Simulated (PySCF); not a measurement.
Bonds: Tc1-Ge2, Tc1-C15, Tc1-C17, Tc1-C19, Tc1-C21, Tc1-C23, Ge2-C3, Ge2-C4, Ge2-C5, C15-O16, C17-O18, C19-O20, C21-O22, C23-O24. C3 carries H6, H7, H8; C4 carries H9, H10, H11; C5 carries H12, H13, H14.

Geometry: PBE0-D3(BJ)/def2-SVP; GIAO shifts from PySCF 2.14, gas phase, scalar relativity only through the core potential, averaged over equivalent atoms.

At PBE/pcSseg-1 (pcSseg-2 on Ge, def2-TZVP on Tc) (369 basis functions):
```csv
atoms,δ (ppm)
C17/C19/C21/C23,213.0
C15,205.6
C3/C4/C5,7.7
H6/H7/H8/H9/H10/H11/H12/H13/H14,0.60
O18/O20/O22/O24,429.5
O16,417.4
```

Chemical shifts δ = σref − σ; TMS for ¹³C (σref 180.03) and ¹H (σref 31.20); ¹⁷O (σref 334.63) against H2O, all at this level.

Task: What do these become at PBE0/pcSseg-1 (pcSseg-2 on Ge, def2-TZVP on Tc)?

Result: 
```json
{"atoms": "C17/C19/C21/C23", "δ at PBE0/pcSseg-1 (pcSseg-2 on Ge, def2-TZVP on Tc)": "223.9", "change": "+10.9"}
{"atoms": "C15", "δ at PBE0/pcSseg-1 (pcSseg-2 on Ge, def2-TZVP on Tc)": "217.6", "change": "+12.0"}
{"atoms": "C3/C4/C5", "δ at PBE0/pcSseg-1 (pcSseg-2 on Ge, def2-TZVP on Tc)": "5.7", "change": "-2.0"}
{"atoms": "H6/H7/H8/H9/H10/H11/H12/H13/H14", "δ at PBE0/pcSseg-1 (pcSseg-2 on Ge, def2-TZVP on Tc)": "0.52", "change": "-0.08"}
{"atoms": "O18/O20/O22/O24", "δ at PBE0/pcSseg-1 (pcSseg-2 on Ge, def2-TZVP on Tc)": "436.4", "change": "+6.9"}
{"atoms": "O16", "δ at PBE0/pcSseg-1 (pcSseg-2 on Ge, def2-TZVP on Tc)": "423.8", "change": "+6.4"}
```

References, each an isolated molecule treated in the same way: ¹³C (σ = 184.41 ppm), ¹H (σ = 31.27 ppm) vs TMS; ¹⁷O (σ = 334.56 ppm) vs H2O.

The largest change is at C15 (carbon bonded to O, Tc). Cost: 369 basis functions. The order of the carbon signals is the same at both levels.

Tc is described by an effective core potential, so it has no shielding of its own here; spin–orbit effects on the atoms bonded to it, which can be large, are absent, and the values of these neighbours are rough. Relativistic effects, spin–orbit coupling among them, are left out; they matter for Ge and for the light atoms bonded to it. Unscaled 17O shifts of doubly bonded oxygen tend to come out too high, by tens of ppm or more. Experimental scales use liquid or dissolved standards, which lie at an offset from isolated H2O (liquid H2O: subtract about 36 ppm).

Time and hardware: of two timed runs behind this (inputs of 24 atoms), the shorter needed 2 min of wall time and the longer 2.2 min, on 2 threads of Intel Xeon 6975P-C. The hosts were shared, so the times are rough.
